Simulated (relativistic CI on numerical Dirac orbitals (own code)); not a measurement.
## Inner-shell lines of Md LXXXI

These numbers are calculated, not measured: Dirac-Coulomb-Breit CI, separate exchange-only KLI orbitals for each configuration, model QED (radiative potential, 1s self-energy scaled to tabulated hydrogen-like ionisation energies), valence Slater integrals scaled by 0.9 (own radial code, finite nucleus).

Configurations in the expansion (outside the closed core 1s2 2s2 3s2 3p6): 2p⁶3d³, 2p⁵3d⁴, 2p⁵3d³4s. Levels of other configurations are missing.

The table holds the strongest lines. The upper levels have an inner-shell vacancy. Auger decay, open to those above the ionisation limit, is not computed, and radiative decays to configurations outside the model are missing too. Absolute energies can be off by a few tenths of a per cent, and at this charge the scaling can make term splittings too narrow, so close lines can change order. LS names give the leading component, which can be well under half, for lower levels too. Brackets number the levels in order of energy.

```
   λ (Å)                 Upper               Lower   A (s⁻¹)  gA (s⁻¹)
0.715141    2p⁵3d⁴ ²F°5/2 [34]    2p⁶3d³ ²D3/2 [1]  8.34e+15  5.01e+16
0.715122   2p⁵3d⁴ ⁴F°9/2 [131]   2p⁶3d³ ²G9/2 [17]  5.50e+15  5.50e+16
0.714833  2p⁵3d⁴ ²H°11/2 [110]  2p⁶3d³ ²H11/2 [11]  7.25e+15  8.70e+16
0.714817    2p⁵3d⁴ ²G°7/2 [73]    2p⁶3d³ ²G7/2 [5]  7.82e+15  6.25e+16
0.714782    2p⁵3d⁴ ²G°7/2 [71]    2p⁶3d³ ²H9/2 [4]  6.21e+15  4.97e+16
 0.71476    2p⁵3d⁴ ²D°5/2 [82]    2p⁶3d³ ²D5/2 [7]  9.62e+15  5.77e+16
0.714726    2p⁵3d⁴ ²F°5/2 [76]    2p⁶3d³ ²G7/2 [5]  7.67e+15  4.60e+16
0.714684   2p⁵3d⁴ ²G°9/2 [108]    2p⁶3d³ ⁴F9/2 [9]  7.06e+15  7.06e+16
0.714631    2p⁵3d⁴ ²H°9/2 [75]    2p⁶3d³ ²H9/2 [4]  7.77e+15  7.77e+16
0.714153   2p⁵3d⁴ ²D°5/2 [124]   2p⁶3d³ ²F7/2 [14]  6.81e+15  4.09e+16
0.714096   2p⁵3d⁴ ²G°9/2 [120]  2p⁶3d³ ²H11/2 [11]  8.46e+15  8.46e+16
0.713809   2p⁵3d⁴ ²F°7/2 [133]   2p⁶3d³ ²G9/2 [17]  9.23e+15  7.39e+16
0.535713   2p⁵3d⁴ ²H°9/2 [279]    2p⁶3d³ ²H9/2 [4]  3.74e+15  3.74e+16
0.535301  2p⁵3d⁴ ²H°11/2 [299]  2p⁶3d³ ²H11/2 [11]  6.54e+15  7.85e+16
0.535143   2p⁵3d⁴ ²F°7/2 [283]    2p⁶3d³ ²H9/2 [4]  6.78e+15  5.43e+16
 0.53511   2p⁵3d⁴ ²G°7/2 [297]    2p⁶3d³ ⁴F9/2 [9]  5.25e+15  4.20e+16
0.535058   2p⁵3d⁴ ⁴F°9/2 [320]   2p⁶3d³ ²G9/2 [17]  5.18e+15  5.18e+16
0.534995  2p⁵3d⁴ ²H°11/2 [321]   2p⁶3d³ ²G9/2 [17]  5.99e+15  7.19e+16
0.534913   2p⁵3d⁴ ²F°7/2 [331]   2p⁶3d³ ²D5/2 [19]  5.55e+15  4.44e+16
0.534692   2p⁵3d⁴ ²G°9/2 [305]  2p⁶3d³ ²H11/2 [11]  3.74e+15  3.74e+16
```

The run behind this took 0.74 s of wall time on one thread (processor not recorded).
